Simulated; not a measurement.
`[F][Zn][N]([SiH3])[SiH3]` + NH₃ → `[NH2][Zn][N]([SiH3])[SiH3]` + H–F at 298.15 K and 1 bar (ligand exchange at a Zn–F bond).

Calculated with an electronic-structure code (gas phase, PBE0-D4/def2-TZVP geometries, no zero-point term in ΔE). CCSD(T)/CBS is the MP2 limit (def2-TZVPP, def2-QZVPP) plus CCSD(T) − MP2 in def2-TZVPP, frozen cores. This one scheme is used for every species. Scalar relativity is left out up to krypton. Each species was taken in one conformer, which may not be the lowest.

| species | CCSD(T)/CBS energy (Eh) | H − E (kJ/mol) | S (J/(mol·K)) |
| --- | --- | --- | --- |
| `[F][Zn][N]([SiH3])[SiH3]` | -2514.72709 | 179.2 | 402.0 |
| NH₃ | -56.50880 | 100.5 | 192.4 |
| `[NH2][Zn][N]([SiH3])[SiH3]` | -2470.82045 | 242.2 | 425.9 |
| H–F | -100.39570 | 33.5 | 173.6 |

H − E and S are ideal-gas, rigid-rotor, harmonic terms from PBE0-D4/def2-TZVP, for one conformer and one mirror image of each species. 1 Eh = 2625.50 kJ/mol, R = 8.31446 J/(mol·K).

Task: By hand: ΔE, ΔH, ΔS and ΔG.

Result: ΔE = (-2470.82045) + (-100.39570) − (-2514.72709) − (-56.50880) = 0.01974 Eh = 51.8 kJ/mol. Δ(H − E) = 242.2 + 33.5 − 179.2 − 100.5 = -4.0, so ΔH = 47.8 kJ/mol. ΔS = 425.9 + 173.6 − 402.0 − 192.4 = 5.1 J/(mol·K). ΔG = 47.8 − 298.15 × (5.1)/1000 = 46.3 kJ/mol.

Task: By hand: the equilibrium constant, and the temperature at which ΔG would vanish if ΔH and ΔS stayed fixed.

Result: log₁₀ K = −ΔG/(RT ln 10) = -8.1. ΔG = 0 at ΔH/ΔS = 9373 K, far beyond where these terms or the molecules hold.

The number of gas molecules stays the same, so ΔS is small and ΔH decides. A doubt of 5 kJ/mol in ΔE shifts log₁₀ K by 0.9 here. Other conformers and mirror images would add mixing entropy, several J/(mol·K) or more a flexible species. Modes under 60 cm⁻¹, often nearly free rotors, make the harmonic entropy too high. These are equilibria of isolated gas molecules and say nothing of rates. Largest T1 diagnostic: 0.016 (customary marks: 0.02 for closed shells, 0.045 for open ones).

Wall times of runs on species here (2 to 13 atoms): CCSD(T)/def2-TZVPP single point (2 runs), 0.25 to 1.6 s each on 2 threads; PBE0-D4/def2-TZVPP single point (4 runs), 0.15 to 7 s each on 2 to 4 threads; CCSD(T)/def2-QZVPP single point (2 runs), 0.75 to 10 s each on 2 threads; PBE0-D4/def2-TZVP relaxation (4 runs), 0.76 s to 2.7 min each on 2 to 4 threads; PBE0-D4/def2-TZVP vibrational analysis (4 runs), 1.2 s to 5.3 min each on 2 to 4 threads. They ran on various AMD EPYC, Arm Neoverse and Intel Xeon processors (where recorded). Some hosts were shared with other jobs. The program was a development build.
